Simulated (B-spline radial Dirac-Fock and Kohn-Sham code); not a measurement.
# Hs⁹⁶⁺: eigenvalues, ΔSCF and the reference

System: Hs⁹⁶⁺, [Ne] 3s2 (predicted ground configuration).

The density-functional columns are spherical, spin-unpolarised Dirac-Kohn-Sham results without Breit or QED terms: −ε is minus the orbital energy of the initial state and ΔSCF the difference of two total energies. The reference in the last column comes from multi-electron Dirac-Fock with separately optimised hole states, Breit and Lamb-shift corrections added in first order. All numbers are from a radial atomic solver, in eV; a selection of levels is shown. The Kohn-Sham columns are given as differences from the reference. For the 1s level of heavy atoms much of the gap between ΔSCF and the reference is the Breit and QED part, -1285.5 eV here; for other levels the error of the functional can be larger.

| level | LDA −ε − DF | LDA ΔSCF − DF | Dirac-Fock |
| --- | --- | --- | --- |
| K (1s) | +201.3 | +1318.1 | 184149.7 |
| L1 (2s) | -210.7 | +64.6 | 45223.6 |
| L2 (2p1/2) | -60.0 | +294.4 | 44305.8 |
| L3 (2p3/2) | -164.8 | +92.1 | 35353.8 |
| M1 (3s) | -31.6 | +74.1 | 18204.1 |

For the outermost level NIST gives 18200 ± 400 eV (theoretical); the differences from it are LDA −ε -27.53, LDA ΔSCF +78.25, Dirac-Fock +4.11 eV.

Values without a named source are computed, but for edge energies of neutral atoms, which are taken from tables.
